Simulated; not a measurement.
Correlation energies from several functionals, in hartree. Species: Mt4+ [Rn] 5f14 6d5; Ra [Rn] 7s2. Method: non-relativistic Kohn-Sham, PBE, spin-polarised, spherical densities, point nucleus; computed with a radial shooting solver on a logarithmic mesh with Libxc functionals. Every spin shell is full or empty, so the densities are truly spherical. Functionals are evaluated on that one density, not self-consistently.

functional,Mt4+,Ra
PW92,-11.601,-9.1827
VWN5,-11.646,-9.2186
PZ,-11.612,-9.1939
PBE,-7.0154,-5.4274
PBEsol,-7.7940,-6.0715
OP (B88),-5.8282,-4.6606
SCAN,-7.0544,-5.4679
B95,-8.8045,-6.7584
Tao-Mo,-6.8931,-5.3085

Run times: of two timed runs behind this, the shorter needed 0.29 s of wall time and the longer 0.32 s, on one thread of Arm Neoverse V2. The hosts were shared, so the times are rough.
